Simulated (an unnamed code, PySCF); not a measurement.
C₄H₇BO, SMILES CB1CC=CO1. Atoms are numbered in the order given.

```xyz
13

C      2.2523    -0.1717    -0.1725
B      0.7029    -0.0433    -0.0193
C     -0.1852     1.0154     0.7628
C     -1.5593     0.4963     0.4525
C     -1.4492    -0.5904    -0.3178
O     -0.1511    -0.9448    -0.6199
H      2.6731     0.7431    -0.6225
H      2.5464    -1.0324    -0.7897
H      2.7317    -0.2682     0.8161
H     -0.0201     2.0501     0.4097
H      0.0380     1.0382     1.8454
H     -2.5049     0.9217     0.7904
H     -2.2212    -1.2346    -0.7407
```
Charge 0, spin multiplicity 1.

Geometry optimised at PBE0-D3(BJ)/def2-SVP. This is a generated structure with no PubChem entry under its InChIKey; it may be hypothetical. Other conformers were not sampled.

Two levels are set side by side: PBE-D3(BJ)/def2-SVP (unnamed code) and PBE0-D3(BJ)/def2-SVP (unnamed code). Each level has its own optimised geometry; the coordinates shown are those of the second. Frequencies come from the Hessian of PySCF at each geometry. Differences are taken from unrounded values.

```csv
quantity,PBE0-D3(BJ)
mean bond length (Å),1.265
bond C1–B2 (Å),1.562
bond B2–C3 (Å),1.588
bond B2–O6 (Å),1.379
bond C3–C4 (Å),1.501
bond C4–C5 (Å),1.337
bond C5–O6 (Å),1.379
bond C1–H7 (Å),1.103
bond C1–H8 (Å),1.099
bond C1–H9 (Å),1.103
bond C3–H10 (Å),1.106
bond C3–H11 (Å),1.106
bond C4–H12 (Å),1.091
bond C5–H13 (Å),1.091
highest harmonic wavenumber (cm⁻¹),3267
mean harmonic wavenumber (cm⁻¹),1402
zero-point energy (kcal/mol),66.12
```

Question: What does PBE-D3(BJ) give, and how far is it from PBE0-D3(BJ)? (The exact figures need the calculation; the answer reports its results.)

Answer: 
```json
[
 {"quantity": "mean bond length (Å)", "PBE-D3(BJ)": "1.274", "PBE-D3(BJ) minus PBE0-D3(BJ)": "0.009"},
 {"quantity": "bond C1–B2 (Å)", "PBE-D3(BJ)": "1.567", "PBE-D3(BJ) minus PBE0-D3(BJ)": "0.005"},
 {"quantity": "bond B2–C3 (Å)", "PBE-D3(BJ)": "1.594", "PBE-D3(BJ) minus PBE0-D3(BJ)": "0.006"},
 {"quantity": "bond B2–O6 (Å)", "PBE-D3(BJ)": "1.392", "PBE-D3(BJ) minus PBE0-D3(BJ)": "0.013"},
 {"quantity": "bond C3–C4 (Å)", "PBE-D3(BJ)": "1.508", "PBE-D3(BJ) minus PBE0-D3(BJ)": "0.007"},
 {"quantity": "bond C4–C5 (Å)", "PBE-D3(BJ)": "1.348", "PBE-D3(BJ) minus PBE0-D3(BJ)": "0.012"},
 {"quantity": "bond C5–O6 (Å)", "PBE-D3(BJ)": "1.395", "PBE-D3(BJ) minus PBE0-D3(BJ)": "0.015"},
 {"quantity": "bond C1–H7 (Å)", "PBE-D3(BJ)": "1.111", "PBE-D3(BJ) minus PBE0-D3(BJ)": "0.008"},
 {"quantity": "bond C1–H8 (Å)", "PBE-D3(BJ)": "1.107", "PBE-D3(BJ) minus PBE0-D3(BJ)": "0.008"},
 {"quantity": "bond C1–H9 (Å)", "PBE-D3(BJ)": "1.111", "PBE-D3(BJ) minus PBE0-D3(BJ)": "0.008"},
 {"quantity": "bond C3–H10 (Å)", "PBE-D3(BJ)": "1.114", "PBE-D3(BJ) minus PBE0-D3(BJ)": "0.009"},
 {"quantity": "bond C3–H11 (Å)", "PBE-D3(BJ)": "1.114", "PBE-D3(BJ) minus PBE0-D3(BJ)": "0.009"},
 {"quantity": "bond C4–H12 (Å)", "PBE-D3(BJ)": "1.099", "PBE-D3(BJ) minus PBE0-D3(BJ)": "0.008"},
 {"quantity": "bond C5–H13 (Å)", "PBE-D3(BJ)": "1.099", "PBE-D3(BJ) minus PBE0-D3(BJ)": "0.008"},
 {"quantity": "highest harmonic wavenumber (cm⁻¹)", "PBE-D3(BJ)": "3173", "PBE-D3(BJ) minus PBE0-D3(BJ)": "-94"},
 {"quantity": "mean harmonic wavenumber (cm⁻¹)", "PBE-D3(BJ)": "1354", "PBE-D3(BJ) minus PBE0-D3(BJ)": "-47"},
 {"quantity": "zero-point energy (kcal/mol)", "PBE-D3(BJ)": "63.88", "PBE-D3(BJ) minus PBE0-D3(BJ)": "-2.24"}
]
```

Exact exchange shortens and stiffens bonds; PBE has none. Differences between two approximate levels are no errors against the true value.
